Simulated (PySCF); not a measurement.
Q: Write Cartesian coordinates for B(OCMe2)H3, `[H]B([H])([H])<-O=C(C)C` as optimised with PBE0-D3(BJ)/def2-SVP.

A: 
```xyz
14
C3H9BO angstrom
B     -0.5024   -1.0406   -1.7440
O     -0.4544   -0.9678   -0.1627
C     -0.0055   -0.0198    0.4903
C     -0.0299   -0.1111    1.9746
C      0.5451    1.1794   -0.1803
H      0.9916    0.0068    2.3701
H     -0.6235    0.7220    2.3850
H     -0.4531   -1.0698    2.2965
H     -0.2236    1.5789   -0.8636
H      1.3614    0.8562   -0.8491
H      0.8898    1.9437    0.5252
H      0.6659   -0.9261   -2.1097
H     -1.1805   -0.0762   -2.0924
H     -1.0002   -2.1195   -1.9968
```

Orientation and origin are arbitrary. Atoms count from 1 in this order. The 5 heavy atoms lie in one plane (0.001 Å rms). Of the pairs four or more bonds apart, H9···H13 is among the closest relative to their van der Waals radii: 2.27 Å, 95 % of the sum of Bondi's values. B1 (boron bonded to O and 3 H) is distorted tetrahedral (angles from 105.1° to 114.3°).

Bonds between heavy atoms (Å): B1–O2 1.584, O2–C3 1.236, C3–C4 1.487, C3–C5 1.480.

Level of theory: PBE0-D3(BJ)/def2-SVP geometry optimisation, gas phase (PySCF).

Point group: Cs (every atom within 0.08 Å of its image). No PBE0-D3(BJ)/def2-SVP frequencies stand behind this structure, so it isn't proved a minimum. One conformer, not necessarily the lowest (B1–O2–C3–C4 180°).

Cost: the PBE0-D3(BJ)/def2-SVP geometry optimisation behind this (14 atoms in its input) took 86 s of wall time on one thread of AMD EPYC, with a peak memory of 0.47 GiB. The host was shared, so the time is rough.
